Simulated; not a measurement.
F5OSi2 (SMILES F[Si](F)O[Si](F)(F)F), doublet, at a GFN2-xTB geometry. Base run: B3LYP/aug-cc-pVDZ.

Geometry (Å):
```xyz
8

F      2.2001    -1.0644     0.6549
Si     1.7043    -0.2949    -0.6521
F      2.2777     1.1740    -0.4092
O      0.0982    -0.2215    -0.6350
Si    -1.2663     0.0606     0.1317
F     -1.1175     1.0944     1.3074
F     -1.8354    -1.2774     0.7313
F     -2.2934     0.6346    -0.9104
```
Charge 0, spin multiplicity 2.
Orbitals are unrestricted.
All else is at the program's defaults.
Base energy -1153.85714 Eh.

The base run was repeated with changes; each row names its change, and settings that it needs were set with it.

| change | ΔE vs base (eV) | <S^2> | outcome |
|---|---|---|---|
| base | 0.00 | 0.751 | converged |
| charge = 2; multiplicity = 2 | 29.74 | 0.756 | converged |
| charge = 2; multiplicity = 2; reference = restricted open-shell | 29.79 | 0.750 | converged |
| charge = 1; multiplicity = 3 | ? | ? | converged |
| reference = restricted open-shell | 0.01 | 0.750 | converged |
| charge = 0; multiplicity = 4 | ? | ? | converged |
| charge = 1; multiplicity = 3; reference = restricted open-shell | 13.79 | 2.000 | converged |
| charge = 0; multiplicity = 6 | - | - | cut at the time limit |
| charge = 0; multiplicity = 4; reference = restricted open-shell | 9.66 | 3.750 | converged |
| charge = 1; multiplicity = 1 | 10.76 | 0.000 | converged |
| charge = -1; multiplicity = 1 | ? | 0.000 | converged |

Problem. Complete the blanks.

Solution. 
- charge = 1; multiplicity = 3, ΔE vs base (eV): 13.72
- charge = 1; multiplicity = 3, <S^2>: 2.006
- charge = 0; multiplicity = 4, ΔE vs base (eV): 9.60
- charge = 0; multiplicity = 4, <S^2>: 3.756
- charge = -1; multiplicity = 1, ΔE vs base (eV): -2.08

All states are at the same geometry, so the differences are vertical. Another spin state of an ion may lie lower. Anions depend strongly on diffuse functions, and one that lies above the neutral species isn't bound at this level. A row whose <S^2> is well above S(S+1) is a mixture of spin states.
